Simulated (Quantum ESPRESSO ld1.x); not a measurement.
All-electron atom: Fe5+ in [Ar] 3d3 (the NIST ground configuration).

Calculated with ld1.x of Quantum ESPRESSO 7.5: scalar-relativistic Kohn-Sham, LDA (Slater exchange, VWN5 correlation), spin-polarised, spherical densities, point nucleus; open shells are filled with parallel spins first.

Energy parts (eV):
| part | energy |
|---|---|
| total | -34378.75 |
| kinetic | 34780.83 |
| electron-nucleus | -80479.72 |
| Hartree | 12702.32 |
| exchange-correlation | -1382.18 |

Orbitals (lengths in bohr, moments of r in powers of bohr; r(90%) holds 90 % of the orbital's charge):
| orbital | occ. | eigenvalue (eV) | <r> | r(90%) |
|---|---|---|---|---|
| 1s up | 1 | -7069.63 | 0.05856 | 0.105 |
| 1s down | 1 | -7069.61 | 0.05856 | 0.105 |
| 2s up | 1 | -907.174 | 0.2677 | 0.415 |
| 2s down | 1 | -905.032 | 0.2673 | 0.414 |
| 2p up | 3 | -786.891 | 0.2360 | 0.387 |
| 2p down | 3 | -785.236 | 0.2355 | 0.386 |
| 3s up | 1 | -177.055 | 0.7844 | 1.17 |
| 3s down | 1 | -172.946 | 0.7876 | 1.17 |
| 3p up | 3 | -142.595 | 0.8109 | 1.23 |
| 3p down | 3 | -138.573 | 0.8157 | 1.24 |
| 3d up | 3 | -87.8051 | 0.8596 | 1.39 |
| 3d down | 0 | -83.8129 | 0.8730 | 1.42 |

The highest occupied level is 3d up at -87.805 eV. For comparison, the ionisation energy in NIST's Atomic Spectra Database is 98.99 eV (measured). In exact Kohn-Sham theory the highest level is minus the ionisation energy, but local and semilocal functionals leave it too shallow, through self-interaction and a potential that decays too fast; potentials with the right tail come closer. Summed over all electrons, <r^2> = 9.328 bohr^2, which gives a Langevin (diamagnetic) susceptibility term of -7.39 x 10^-6 cm^3/mol. Spin moment in Bohr magnetons: 3. The density falls to 0.001 e/bohr^3 at r = 2.31 bohr.

Run time: the run behind this took 0.68 s (wall time) on one thread (processor not recorded).
